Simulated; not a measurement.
The numbers below are computed, except where a source is named.
All-electron atom: Rn44+ in [Kr] 4d6. Code: a radial shooting solver on a logarithmic mesh with Libxc functionals. Model: scalar-relativistic Kohn-Sham, LB94 model potential, spin-polarised, spherical densities, finite nucleus; open shells are filled with parallel spins first (spin-orbit coupling, left out, can overturn this in heavy ions); Fermi nuclear charge, rms radius 5.6915 fm.

Unscreened Slater integrals over Kohn-Sham orbitals (cm^-1). They are taken over the spin-up orbitals.

\begin{tabular}{lr}
integral & value \\ \hline
F0(4d,4d) & 571000 \\
F2(4d,4d) & 290770 \\
F4(4d,4d) & 198120 \\
F0(4d,4p) & 569300 \\
F2(4d,4p) & 291450 \\
G1(4d,4p) & 361930 \\
G3(4d,4p) & 232110 \\
F0(4d,4s) & 581360 \\
G2(4d,4s) & 289900 \\
F0(4p,4p) & 569270 \\
F2(4p,4p) & 296430 \\
F0(4p,4s) & 580970 \\
G1(4p,4s) & 391030 \\
F0(4s,4s) & 593950 \\
\end{tabular}

Derived for the open shells (J is the average intra-shell exchange parameter used in DFT+U). 4d: Racah B = F2/49 - 5 F4/441 = 3688 cm^-1, C = 35 F4/441 = 15720 cm^-1, C/B = 4.26, F4/F2 = 0.681, J = (F2 + F4)/14 = 34920 cm^-1.

Run time: the calculation behind this took 0.33 s of wall time on one thread (processor not recorded).
